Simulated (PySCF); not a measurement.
[Ag(NCH)5]2+: Ag(II) (d9), charge +2. The structure is a model geometry with rigid ligands and bond lengths from ionic radii, not a minimum; coordination square pyramidal, point group C4v, metal–donor distances 2.30 Å.

Method (PySCF 2.14, density fitting): CASSCF(9,5) with orbitals averaged over all microstates of the shell, strongly contracted NEVPT2 on the averaged canonical orbitals; basis x2c-TZVPall on the metal, x2c-SVPall elsewhere; spin-free X2C; gas phase; spin-orbit coupling by state interaction with the mean-field operator over all roots.

CASSCF energies above the lowest CASSCF root:

```json
{"state": "2B1", "CASSCF / cm⁻¹": "0"}
{"state": "2A1", "CASSCF / cm⁻¹": "5882"}
{"state": "2B2", "CASSCF / cm⁻¹": "10334"}
{"state": "2E", "CASSCF / cm⁻¹": "10552"}
```

Q: How does dynamic correlation (SC-NEVPT2) move these states?

A: 
```
state  NEVPT2 / cm⁻¹  shift / cm⁻¹
  2B1              0             0
  2A1           7302         +1420
  2B2          13479         +3144
   2E          13486         +2934
```

These are spin-free levels; spin-orbit coupling mixes and splits them, by more than some of the gaps here.

The geometry is a model, and the complex may not exist in this form. NEVPT2 lifts 2B2 from 10334 to 13479 cm⁻¹; on the d shell alone such lifts tend to overshoot.

Time and hardware: the PySCF run behind this (16 atoms in its input) needed 30 s (wall time) on one thread of Arm Neoverse V2, with a peak memory of 0.63 GiB. The host was shared with other jobs, which can slow a run.
